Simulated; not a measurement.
All-electron atom: Ne in [Ne].

Method: non-relativistic Kohn-Sham, PBE, spin-polarised, spherical densities, point nucleus; computed with a radial shooting solver on a logarithmic mesh with Libxc functionals.

Energy parts (eV):
| part | energy |
|---|---|
| total | -3506.634 |
| kinetic | 3498.368 |
| electron-nucleus | -8459.956 |
| Hartree | 1791.682 |
| exchange-correlation | -336.728 |

Orbitals (lengths in bohr, moments of r in powers of bohr; r(max) is where P^2 peaks):
| orbital | occ. | eigenvalue (eV) | r(max) | <1/r> | <r^2> |
|---|---|---|---|---|---|
| 1s | 2 | -829.6571 | 0.1029 | 9.604 | 0.03376 |
| 2s | 2 | -36.2778 | 0.6823 | 1.633 | 0.9866 |
| 2p | 6 | -13.3473 | 0.6224 | 1.436 | 1.299 |

The highest occupied level is 2p at -13.347 eV. Summed over all electrons, <r^2> = 9.833 bohr^2, which gives a Langevin (diamagnetic) susceptibility term of -7.79 x 10^-6 cm^3/mol. Virial ratio -V/T = 2.00236. The density falls to 0.001 e/bohr^3 at r = 2.98 bohr. For comparison, the ionisation energy in NIST's Atomic Spectra Database is 21.565 eV (measured). In exact Kohn-Sham theory the highest level is minus the ionisation energy, but local and semilocal functionals leave it too shallow, through self-interaction and a potential that decays too fast; potentials with the right tail come closer.

The run behind this needed 0.08 s (wall time) on one thread (processor not recorded).
